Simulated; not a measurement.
Molecule: CH4BO3, net charge 0, doublet state. It need not be the lowest isomer of its formula. 
Structure (B3LYP-D3(BJ)/def2-TZVP minimum search):
```xyz
9

C      1.7650    -0.5270    -0.6187
O      0.4774    -0.8279    -0.3128
B     -0.4325     0.0936     0.1369
O     -0.0279     1.3930     0.3167
O     -1.6900    -0.3949     0.3692
H      2.3819    -1.3713    -0.8771
H      2.1454     0.4587    -0.4001
H     -0.6951     2.0052     0.6341
H     -2.3350     0.2409     0.6861
```
Charge 0, spin multiplicity 2.

Basis-set convergence of Hartree-Fock and CCSD(T) correlation energies (hartree) with the program. Correlated levels leave the core frozen unless marked. UHF or UKS for open shells. Spin-orbit coupling is left out. No relativistic terms.

```json
[
 {"basis": "cc-pVDZ", "functions": "90", "E(HF)": "-289.59621", "E(corr, CCSD(T))": "-0.79878"},
 {"basis": "cc-pVTZ", "functions": "206", "E(HF)": "-289.69547", "E(corr, CCSD(T))": "-1.00721"},
 {"basis": "cc-pVQZ", "functions": "395", "E(HF)": "-289.71803", "E(corr, CCSD(T))": "-1.07615"}
]
```

Extrapolating the two largest sets (X = 3 and 4) as X^-3: E(corr) = (64·(-1.07615) - 27·(-1.00721))/37 = -1.1265 Eh, an estimate of the basis-set limit. The largest set recovers 95.5 % of it, the smallest 70.9 %.
